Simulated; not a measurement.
Two isomers of CH3NSSi: A = `N#CS[SiH3]`, B = `SC1=N[SiH2]1`.

Computed with an electronic-structure code on PBE0-D4/def2-TZVP structures; ΔE is electronic, products minus reactants. CCSD(T)/CBS is the MP2 limit (def2-TZVPP, def2-QZVPP) plus CCSD(T) − MP2 in def2-TZVPP, frozen cores. DFT in def2-TZVPP. B3LYP here is the variant with VWN-RPA as its local correlation; programs differ in this. One conformer a species, not always the lowest.

Question: Which isomer does CCSD(T)/CBS put lower? Give the gap. (Best estimate.)

Answer: Computed: A, by 28.4 kcal/mol.

Question: Give E(B) − E(A) in kcal/mol with HF/def2-TZVPP, CCSD(T)/def2-TZVPP, ωB97M-V, B3LYP-D4, CCSD/def2-TZVPP, PBE-D4, CCSD(T)/def2-SVP. (Best estimate.)

Answer: The calculation gave: HF/def2-TZVPP 36.2, CCSD(T)/def2-TZVPP 29.8, ωB97M-V 26.9, B3LYP-D4 27.9, CCSD/def2-TZVPP 30.9, PBE-D4 23.0, CCSD(T)/def2-SVP 31.4. None reverses the order clearly.

Question: Does the order hold for the free energy at 298.15 K (harmonic terms from PBE0-D4)? (Best estimate.)

Answer: The calculation gave: Yes: G(B) − G(A) = +29.7 kcal/mol, for one conformer each.

Largest T1 diagnostic: 0.016.

At CCSD(T), def2-SVP lies +3.0 kcal/mol from the extrapolated value and def2-TZVPP +1.4 kcal/mol. From BLYP to BHLYP (50 % exact exchange), in def2-TZVPP and without D4, E(B) − E(A) moves by +1.8 kcal/mol.

Wall times of runs on species here (7 atoms): CCSD(T)/def2-SVP single point (2 runs), 1.4 to 1.8 s each; B3LYP-D4/def2-TZVPP single point (2 runs), 3 to 4.2 s each; MP2/def2-QZVPP single point (2 runs), 12 to 15 s each; PBE0-D4/def2-TZVP vibrational analysis (2 runs), 94 to 98 s each. They ran on 2 threads of Arm Neoverse V1 or Intel Xeon Platinum 8488C. The hosts were shared, and the program was a development build.
